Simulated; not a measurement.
Reactions of `CC=C(O)[SiH3]`.

Program: an electronic-structure code. Geometries: PBE0-D4/def2-TZVP. ΔE: electronic, gas phase. CBS: MP2 limit from def2 TZ/QZ plus the TZ coupled-cluster correction, frozen cores. This one scheme is used for every species. Double bonds are as drawn, so ΔE can hold a change between cis and trans. Triplets are unrestricted, without spin–orbit coupling. For Ga, Se outer-core shells are correlated without core-valence functions, which leaves a few kJ/mol of doubt a bond. Scalar relativity is left out up to krypton. Each species was taken in one conformer, which may not be the lowest.

(1) Order these by ΔE at CCSD(T)/CBS, lowest first. (Best estimate.)
A. `C/C=C(\O)[SiH3]` → `CC1OC[SiH2]1`
B. `C/C=C(\O)[SiH3]` + `NC1(F)O[SiH2]1` → `FC1([SiH3])O[SiH2]1` + `C/C=C(\N)O`
C. `C/C=C(\O)[SiH3]` → `[CH2]` (triplet) + `C=C(O)[SiH3]`
D. `C/C=C(\O)[SiH3]` + `[SH][GaH2]` → `[SiH3][GaH][SH]` + `C/C=C/O`
E. `C/C=C(\O)[SiH3]` + `N=C[SeH]` → `[SiH3]/N=C\[SeH]` + `C/C=C/O`
F. `C/C=C(\O)[SiH3]` + HCl → `O/C([SiH3])=C\Cl` + CH₄
G. `C/C=C(\O)[SiH3]` + `C#CS[SiH3]` → `CC#CS[SiH3]` + `C=C(O)[SiH3]`

Largest T1 diagnostic: 0.015, for `FC1([SiH3])O[SiH2]1`.

Results:

(1) E (-51.2 kJ/mol), D (-30.3 kJ/mol), G (-10.3 kJ/mol), F (+2.5 kJ/mol), B (+16.8 kJ/mol), A (+49.9 kJ/mol), C (+446.5 kJ/mol).

Wall-clock times of runs on species here (2 to 13 atoms): PBE0-D4/def2-TZVP relaxation (17 runs), 0.65 to 92 s each on 2 to 4 threads; PBE0-D4/def2-TZVP vibrational analysis (10 runs), 1.5 s to 3.3 min each on 2 threads. They ran on various AMD EPYC, Arm Neoverse and Intel Xeon processors (where recorded). Some hosts were shared, and the program was a development build.
